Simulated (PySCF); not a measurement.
**Field gradients at the hydrogen positions**

C7H9F.
Structure used (GFN2-xTB), in Å, numbered top down from 1:
```xyz
17
C7H9F angstrom
C      2.3030    0.1112    0.5873
C      0.9024    0.1312    0.0824
C      0.1157    1.1857   -0.1116
F      0.4642    2.4730    0.0895
C     -1.2458    0.8422   -0.5745
C     -2.0274   -0.0067    0.3951
C     -1.2234   -0.6626   -0.6831
C      0.1715   -1.1323   -0.3022
H      2.9615   -0.3670   -0.1378
H      2.6531    1.1239    0.7701
H      2.3634   -0.4559    1.5163
H     -1.7546    1.5036   -1.2585
H     -1.6742   -0.0702    1.4133
H     -3.1023   -0.0137    0.2981
H     -1.7351   -1.1860   -1.4766
H      0.6705   -1.6197   -1.1438
H      0.1506   -1.8447    0.5260
```

Level: PBE0/pcSseg-1 (PySCF, non-relativistic); Q(2H) = 0.00286 b; rigid geometry, the same for H and D, with no vibrational averaging.

**Question.** Rank these positions by the coupling χzz of a deuteron there, largest first.
A. H16 (methylene hydrogen)
B. H13 (methylene hydrogen)
C. H10 (methyl hydrogen)

**Answer.** B (221 kHz), C (211 kHz), A (204 kHz).

**Question.** What are Vzz, η and χzz (234.96 MHz × Q × Vzz) at all hydrogens?

**Answer.** 
```
atom  bonded to  bond length (Å)  Vzz (au)     η  χzz (kHz)
  H9         C1            1.090    0.3110  0.02        209
 H10         C1            1.087    0.3136  0.02        211
 H11         C1            1.090    0.3111  0.02        209
 H12         C5            1.079    0.3318  0.08        223
 H13         C6            1.080    0.3296  0.07        221
 H14         C6            1.079    0.3324  0.07        223
 H15         C7            1.080    0.3309  0.08        222
 H16         C8            1.093    0.3033  0.03        204
 H17         C8            1.093    0.3044  0.01        205
```

**Question.** How does χzz go with the bond length over the 9 C–H bonds?

**Answer.** A straight-line fit has a slope of -13.4 kHz for each 0.01 Å, with a correlation coefficient of -0.99, over lengths from 1.079 to 1.093 Å. The longer bonds have the smaller couplings here.

**Question.** Give the 2H NMR doublet splittings at H17 for a magnetic field along the z, y and x axes of the gradient: 3χ/2, 3χ(1 + η)/4, 3χ(1 − η)/4.

**Answer.** With |χ| = 204.5 kHz and η = 0.012: 307, 155 and 152 kHz, to first order and without motion.

Isolated species at its GFN2-xTB geometry, gas phase. GFN2-xTB bond lengths can be off by several hundredths of an ångström, more for odd bonds, and the gradients follow them. With a basis this small, the couplings can be 20 % off.

Run time: the PBE0/pcSseg-1 NMR shielding run behind this (17 atoms in its input) took 24 s (wall time) on one thread of Arm Neoverse V1, with a peak memory of 0.87 GiB. The host was shared with other jobs.
